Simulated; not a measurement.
Results of a calculation; reference values are marked as such.
Q: Valence configurations of Bk2+ (all share [Rn]). Level of theory: scalar-relativistic Kohn-Sham, PBE, spin-polarised, spherical densities, finite nucleus; open shells are filled with parallel spins first (spin-orbit coupling, left out, can overturn this in heavy ions); Fermi nuclear charge, rms radius 5.82 fm (estimated from 0.836 A^(1/3) + 0.57 fm) (a radial shooting solver on a logarithmic mesh with Libxc functionals). Order these by energy: 5f5 6d3 7s1; 5f8 7s1; 5f6 6d3; 5f5 6d3 7p1; 5f7 6d1 7p1; 5f8 6d1; 5f8 7p1; 5f9; 5f7 6d1 7s1; 5f8.5 7p0.5.

A: From the lowest, in eV above it: 5f9 0.000; 5f8 7s1 2.100; 5f8 6d1 3.341; 5f8.5 7p0.5 3.427; 5f7 6d1 7s1 7.873; 5f8 7p1 7.953; 5f7 6d1 7p1 14.179; 5f6 6d3 20.644; 5f5 6d3 7s1 36.404; 5f5 6d3 7p1 43.468. NIST lists [Rn] 5f9 as the ground configuration; this level of theory agrees among the configurations tried. The energies are those of spherical high-spin densities, not of single terms.

Cost: 10 timed runs behind this needed 0.36 to 0.39 s of wall time each (median 0.38 s), on one thread (processor not recorded).
